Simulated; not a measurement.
Mt, configuration [Rn] 5f14 6d7 7s2 (a chosen configuration; the ground configuration is not known). Calculated with a radial shooting solver on a logarithmic mesh with Libxc functionals: scalar-relativistic Kohn-Sham, SCAN, spin-unpolarised, spherical densities, finite nucleus; meta-GGA in the generalised Kohn-Sham scheme; Fermi nuclear charge, rms radius 6.02 fm (estimated from 0.836 A^(1/3) + 0.57 fm).

Normalised radial functions P(r) = r R(r), r in bohr:

| r | 5d |
|---|---|
| 0.002579 | 0.0008 |
| 0.003003 | 0.0012 |
| 0.003524 | 0.0019 |
| 0.004102 | 0.0027 |
| 0.004814 | 0.0041 |
| 0.005604 | 0.0061 |
| 0.006577 | 0.0091 |
| 0.007656 | 0.0132 |
| 0.008985 | 0.0196 |
| 0.01046 | 0.0283 |
| 0.01227 | 0.0414 |
| 0.0144 | 0.0599 |
| 0.01677 | 0.0842 |
| 0.01968 | 0.1189 |
| 0.02291 | 0.1624 |
| 0.02688 | 0.2208 |
| 0.0313 | 0.2890 |
| 0.03673 | 0.3726 |
| 0.04276 | 0.4584 |
| 0.05018 | 0.5456 |
| 0.05841 | 0.6100 |
| 0.06855 | 0.6361 |
| 0.0798 | 0.5976 |
| 0.09365 | 0.4683 |
| 0.109 | 0.2517 |
| 0.1279 | -0.0615 |
| 0.1489 | -0.3955 |
| 0.1748 | -0.7042 |
| 0.2035 | -0.8674 |
| 0.2388 | -0.8171 |
| 0.278 | -0.5267 |
| 0.3262 | -0.0067 |
| 0.3828 | 0.6036 |
| 0.4457 | 1.1146 |
| 0.523 | 1.4437 |
| 0.6088 | 1.4916 |
| 0.7145 | 1.3004 |
| 0.8318 | 0.9888 |
| 0.9761 | 0.6422 |
| 1.136 | 0.3711 |
| 1.333 | 0.1788 |
| 1.552 | 0.0764 |
| 1.822 | 0.0260 |
| 2.121 | 0.0078 |
| 2.489 | 0.0017 |
| 2.897 | 0.0003 |
| 3.4 | 0.0000 |
| 3.958 | 0.0000 |
| 4.645 | 0.0000 |
| 5.407 | 0.0000 |
| 6.346 | 0.0000 |
| 7.387 | 0.0000 |
| 8.669 | 0.0000 |

5d: eigenvalue -234.10 eV, 2 radial nodes at r = 0.124, 0.327 bohr, <r> = 0.624 bohr, 90 % of the charge inside 0.899 bohr.

Run time: the run behind this took 0.32 s on one thread (processor not recorded).
